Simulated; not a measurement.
The iridium ion Ir+, configuration [Xe] 4f14 5d7 6s1. All-electron calculation, scalar-relativistic Kohn-Sham, PBE, spin-unpolarised, spherical densities, finite nucleus; Fermi nuclear charge, rms radius 5.4032 fm. Program: a radial shooting solver on a logarithmic mesh with Libxc functionals.

Radial electron density D(r) = 4 pi r^2 rho(r):

```
   r/bohr * D(r) (the largest magnitude, 143, reaches the edge; | marks zero)
 0.002548 |            *
 0.003425 |                  *
 0.004642 |                        *
 0.006291 |                                *
 0.008527 |                                     *
  0.01146 |                                        *
  0.01554 |                                      *
  0.02106 |                                   *
  0.02831 |                                     *
  0.03837 |                                               *
    0.052 |                                                      *
  0.07047 |                                                 *
  0.09474 |                                          *
   0.1284 |                                               *
    0.174 |                                               *
    0.234 |                              *
   0.3171 |                            *
   0.4297 |                              *
   0.5824 |                  *
    0.783 |         *
    1.061 |      *
    1.438 |   *
    1.934 | *
    2.621 |*
    3.552 *
    4.814 *
    6.472 *
```

D(r) has 4 maxima, at r = 0.0116, 0.0537, 0.149, 0.390 bohr, and minima at 0.0226, 0.0963, 0.277 bohr, inside which lie 1.90, 11.01, 29.93 electrons.

Run time: the calculation behind this needed 0.15 s (wall time) on one thread (processor not recorded).
